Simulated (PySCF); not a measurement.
# Atomic charges against the basis set

C3H5F3O.
SMILES with atom numbers: `[CH3:1][O:2][C@H:3]([F:4])[CH:5]([F:6])[F:7]` (hydrogens: H8, H9, H10 on C1; H11 on C3; H12 on C5)

PBE0 throughout (PySCF), one geometry, spherical d and f functions. One conformer (not necessarily the lowest) at the PBE0-D3(BJ)/def2-SVP geometry, without solvent, vibrations or thermal averaging. The first 7 of 10 kinds of atom are listed.

Mulliken charges (e):

| basis | functions | C1 | O2 | C3 | F4 | C5 | F6 | F7 |
| --- | --- | --- | --- | --- | --- | --- | --- | --- |
| STO-3G | 40 | -0.131 | -0.217 | +0.126 | -0.122 | +0.150 | -0.110 | -0.102 |
| 6-31G | 73 | -0.249 | -0.496 | +0.319 | -0.323 | +0.424 | -0.303 | -0.290 |
| pcSseg-0 | 73 | -0.325 | -0.665 | +0.375 | -0.370 | +0.498 | -0.355 | -0.344 |
| 6-31G* | 108 | -0.283 | -0.461 | +0.376 | -0.344 | +0.481 | -0.316 | -0.304 |
| cc-pVDZ | 123 | +0.057 | -0.294 | +0.257 | -0.234 | +0.393 | -0.200 | -0.187 |
| def2-SVP | 123 | +0.110 | -0.367 | +0.304 | -0.261 | +0.442 | -0.226 | -0.213 |
| aug-cc-pVDZ | 206 | +0.675 | -0.635 | +1.094 | -0.507 | +1.300 | -0.458 | -0.459 |
| 6-311+G(2d,p) | 219 | -0.222 | -0.315 | +0.302 | -0.303 | +0.317 | -0.276 | -0.259 |
| def2-TZVP | 247 | -0.241 | -0.227 | +0.201 | -0.212 | +0.285 | -0.182 | -0.171 |
| cc-pVTZ | 280 | -0.121 | -0.226 | +0.252 | -0.215 | +0.346 | -0.183 | -0.171 |
| IGLO-III | 295 | -0.258 | -0.227 | +0.280 | -0.265 | +0.341 | -0.233 | -0.219 |
| pcSseg-2 | 322 | +0.106 | -0.385 | +0.432 | -0.293 | +0.537 | -0.265 | -0.253 |

IAO charges (e):

```csv
basis,functions,C1,O2,C3,F4,C5,F6,F7
STO-3G,40,-0.263,-0.218,+0.112,-0.151,+0.174,-0.136,-0.129
6-31G,73,-0.248,-0.333,+0.278,-0.311,+0.386,-0.277,-0.261
pcSseg-0,73,-0.228,-0.339,+0.282,-0.304,+0.387,-0.273,-0.257
6-31G*,108,-0.207,-0.353,+0.329,-0.323,+0.440,-0.291,-0.278
cc-pVDZ,123,-0.206,-0.349,+0.327,-0.324,+0.436,-0.291,-0.278
def2-SVP,123,-0.197,-0.349,+0.329,-0.326,+0.440,-0.292,-0.278
aug-cc-pVDZ,206,-0.213,-0.357,+0.331,-0.336,+0.442,-0.300,-0.286
"6-311+G(2d,p)",219,-0.215,-0.358,+0.330,-0.337,+0.441,-0.301,-0.287
def2-TZVP,247,-0.213,-0.359,+0.335,-0.337,+0.448,-0.302,-0.288
cc-pVTZ,280,-0.214,-0.358,+0.335,-0.335,+0.446,-0.300,-0.286
IGLO-III,295,-0.215,-0.359,+0.332,-0.337,+0.444,-0.302,-0.287
pcSseg-2,322,-0.214,-0.359,+0.334,-0.337,+0.447,-0.302,-0.288
```

Hirshfeld charges (e):

```
        basis  functions      C1      O2      C3      F4      C5      F6      F7
       STO-3G         40  +0.040  -0.148  +0.134  -0.097  +0.155  -0.079  -0.071
        6-31G         73  -0.014  -0.152  +0.117  -0.130  +0.147  -0.108  -0.099
     pcSseg-0         73  -0.021  -0.133  +0.112  -0.125  +0.143  -0.104  -0.095
       6-31G*        108  -0.017  -0.139  +0.112  -0.121  +0.139  -0.100  -0.092
      cc-pVDZ        123  -0.031  -0.118  +0.100  -0.111  +0.126  -0.092  -0.086
     def2-SVP        123  -0.032  -0.124  +0.105  -0.116  +0.132  -0.097  -0.090
  aug-cc-pVDZ        206  -0.039  -0.134  +0.099  -0.115  +0.128  -0.099  -0.094
6-311+G(2d,p)        219  -0.031  -0.137  +0.100  -0.119  +0.131  -0.102  -0.096
    def2-TZVP        247  -0.035  -0.132  +0.100  -0.116  +0.129  -0.099  -0.093
      cc-pVTZ        280  -0.037  -0.128  +0.100  -0.113  +0.127  -0.097  -0.091
     IGLO-III        295  -0.039  -0.133  +0.099  -0.115  +0.128  -0.099  -0.094
     pcSseg-2        322  -0.040  -0.133  +0.099  -0.115  +0.128  -0.099  -0.094
```

ESP-fitted charges (e):

| basis | functions | C1 | O2 | C3 | F4 | C5 | F6 | F7 |
| --- | --- | --- | --- | --- | --- | --- | --- | --- |
| STO-3G | 40 | -0.319 | -0.124 | +0.110 | -0.112 | +0.163 | -0.112 | -0.095 |
| 6-31G | 73 | -0.164 | -0.287 | +0.218 | -0.242 | +0.403 | -0.249 | -0.220 |
| pcSseg-0 | 73 | -0.262 | -0.286 | +0.265 | -0.263 | +0.461 | -0.272 | -0.242 |
| 6-31G* | 108 | -0.255 | -0.179 | +0.142 | -0.178 | +0.173 | -0.158 | -0.134 |
| cc-pVDZ | 123 | -0.216 | -0.178 | +0.175 | -0.201 | +0.242 | -0.185 | -0.158 |
| def2-SVP | 123 | -0.191 | -0.198 | +0.168 | -0.206 | +0.262 | -0.195 | -0.167 |
| aug-cc-pVDZ | 206 | -0.304 | -0.117 | +0.050 | -0.188 | +0.211 | -0.185 | -0.154 |
| 6-311+G(2d,p) | 219 | -0.324 | -0.120 | +0.059 | -0.193 | +0.197 | -0.185 | -0.152 |
| def2-TZVP | 247 | -0.296 | -0.122 | +0.056 | -0.184 | +0.193 | -0.177 | -0.147 |
| cc-pVTZ | 280 | -0.292 | -0.129 | +0.085 | -0.184 | +0.185 | -0.173 | -0.143 |
| IGLO-III | 295 | -0.301 | -0.116 | +0.039 | -0.182 | +0.182 | -0.176 | -0.145 |
| pcSseg-2 | 322 | -0.290 | -0.129 | +0.062 | -0.195 | +0.234 | -0.194 | -0.161 |

Task: Which scheme is steadiest as the basis changes?

Result: Largest range over the bases for any column: Hirshfeld 0.08 e, IAO 0.27 e, ESP-fitted 0.30 e, Mulliken 1.15 e. Hirshfeld charges move least and Mulliken charges most, counted in e. Without the minimal STO-3G basis the ranges are Hirshfeld 0.03, IAO 0.06, ESP-fitted 0.29, Mulliken 1.01 e.

Task: How much do the charges still move between the two largest bases, IGLO-III and pcSseg-2?

Result: At most, over all atoms: Mulliken 0.364 e, IAO 0.003 e, Hirshfeld 0.001 e, ESP-fitted 0.053 e.

Task: What do the same runs give for the total energy, the frontier levels and the dipole moment?

Result: 
| basis | energy (Eh) | HOMO (eV) | LUMO (eV) | μ (D) |
| --- | --- | --- | --- | --- |
| STO-3G | -484.7972 | -4.75 | 7.84 | 1.64 |
| 6-31G | -491.4143 | -8.64 | 2.27 | 3.02 |
| pcSseg-0 | -490.4034 | -8.74 | 1.92 | 3.13 |
| 6-31G* | -491.5464 | -8.47 | 2.61 | 2.35 |
| cc-pVDZ | -491.5838 | -8.52 | 1.89 | 2.34 |
| def2-SVP | -491.1882 | -8.65 | 1.80 | 2.50 |
| aug-cc-pVDZ | -491.6300 | -8.79 | -0.09 | 2.49 |
| 6-311+G(2d,p) | -491.7226 | -8.83 | 0.31 | 2.55 |
| def2-TZVP | -491.7722 | -8.78 | 1.27 | 2.45 |
| cc-pVTZ | -491.7472 | -8.72 | 1.26 | 2.39 |
| IGLO-III | -491.7800 | -8.80 | 0.78 | 2.49 |
| pcSseg-2 | -491.7699 | -8.83 | 0.60 | 2.53 |

The dipole is fixed by the density alone, so its range of 1.49 D shows that the density itself changes with the basis, not only its division among atoms.

Time and hardware: 12 timed runs behind this (inputs of 12 atoms) took 3 to 48 s of wall time each (median 16 s), on one thread of Arm Neoverse V2. Among them: PBE0/STO-3G NMR shielding, 3 s; PBE0/6-31G NMR shielding, 6 s; PBE0/cc-pVDZ NMR shielding, 9.3 s; PBE0/6-311+G(2d,p) NMR shielding, 24 s; PBE0/cc-pVTZ NMR shielding, 34 s; PBE0/pcSseg-2 NMR shielding, 48 s. The times give a sense of scale, and aren't a controlled comparison. The hosts were shared with other jobs.
